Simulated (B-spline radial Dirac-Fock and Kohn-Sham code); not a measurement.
**Auger decay of the 4p3/2 hole in Md⁺**

System: Md⁺ in the configuration [Rn] 5f13 6d1 (not the ground configuration).

These are calculated numbers from a radial B-spline solver; the model is independent-particle rates on relativistic LDA orbitals of the hole state (multipoles up to L = 3, Coulomb Auger matrix elements, transition energies from Dirac-Fock). Kinetic energies are configuration averages from the vacuum level; the two-hole energies are estimated from single-hole states.

| transition | kinetic energy (eV) | width (meV) | share (%) |
| --- | --- | --- | --- |
| N3-N5O3 | 70.85 | 1420 | 15.0 |
| N3-N4O4 | 129.1 | 211 | 2.2 |
| N3-N4O5 | 144.2 | 307 | 3.2 |
| N3-N5O4 | 198.7 | 1310 | 13.8 |
| N3-N5O5 | 214.9 | 1550 | 16.3 |
| N3-N5P1 | 299.2 | 244 | 2.6 |
| N3-N6O1 | – | 121 | 1.3 |
| N3-N7O1 | – | 284 | 3.0 |
| N3-N5P2 | 327.4 | 221 | 2.3 |
| N3-N5P3 | 344.8 | 175 | 1.8 |
| N3-N5O6 | 357.4 | 193 | 2.0 |
| N3-N5O7 | 360.0 | 235 | 2.5 |
| N3-N7O2 | – | 200 | 2.1 |
| N3-N6O3 | – | 550 | 5.8 |
| N3-N7O3 | – | 666 | 7.0 |
| N3-O3O5 | 969.9 | 128 | 1.4 |

A dash stands for an energy that rests on an unreliable hole state.

Coster-Kronig rates are the weakest part of this model and often come out 1.5 to 2.5 times too large. The listed channels hold 82 % of the non-radiative rate. Summed by principal shells, of 9.48 eV in all: NNO 80.7 %, NNP 10.4 %, NOO 7.2 %, NOP 1.0 %, NNN 0.7 %.
